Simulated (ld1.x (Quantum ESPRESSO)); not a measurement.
strontium: ultrasoft pseudisation with PBE, scalar-relativistic reference atom.

```
Element                 : strontium
Generator               : ld1.x (Quantum ESPRESSO) 7.5
Type                    : ultrasoft
Functional              : PBE
Relativity              : scalar-relativistic
Frozen core             : [Ar] 3d10
Valence charge          : 10
Reference configuration : 4s2 4p6 4d0 5s2 5p0
Partial waves           : 4s (bound): rcut 1.75, rcutus 1.95 bohr; 5s (bound): rcut 1.75, rcutus 1.95 bohr; 4p (bound): rcut 2.70, rcutus 3.45 bohr; 5p (bound, empty): rcut 2.70, rcutus 3.45 bohr; 4d (bound, empty): rcut 3.25, rcutus 3.85 bohr; 4d channel at 2.85 Ry: rcut 3.25, rcutus 3.85 bohr
Local potential         : all-electron potential smoothed inside 3.05 bohr (lloc = -1)
Core correction         : Bessel-smoothed model core inside 1.05 bohr
Augmentation charge     : built from norm-conserving waves at rcut, not smoothed further
```

All-electron outer shells of the reference configuration (PBE, scalar-relativistic, ld1.x):

```json
{"shell": "3p", "level (eV)": "-256.15", "outermost node (bohr)": "0.19", "outermost maximum (bohr)": "0.43"}
{"shell": "3d", "level (eV)": "-128.02", "outermost node (bohr)": "–", "outermost maximum (bohr)": "0.38"}
{"shell": "4s", "level (eV)": "-40.90", "outermost node (bohr)": "0.59", "outermost maximum (bohr)": "1.19"}
{"shell": "4p", "level (eV)": "-22.82", "outermost node (bohr)": "0.61", "outermost maximum (bohr)": "1.33"}
{"shell": "5s", "level (eV)": "-3.53", "outermost node (bohr)": "1.65", "outermost maximum (bohr)": "3.72"}
{"shell": "5p", "level (eV)": "-1.28", "outermost node (bohr)": "1.96", "outermost maximum (bohr)": "4.83"}
{"shell": "4d", "level (eV)": "-1.28", "outermost node (bohr)": "0.65", "outermost maximum (bohr)": "2.12"}
```

(1) Does this generation succeed?

Results:

(1) No. ld1.x (Quantum ESPRESSO) 7.5 stopped with "chargeps: negative rho": the pseudo-density turned negative during the self-consistent test, most likely because a state had been found with a wrong node count and its wave set to zero before. Before that it printed "Warning: n=2, l=1 expected 0 nodes, found 1".

Cost: the calculation behind this lasted 0.49 s of wall time on one thread (processor not recorded).
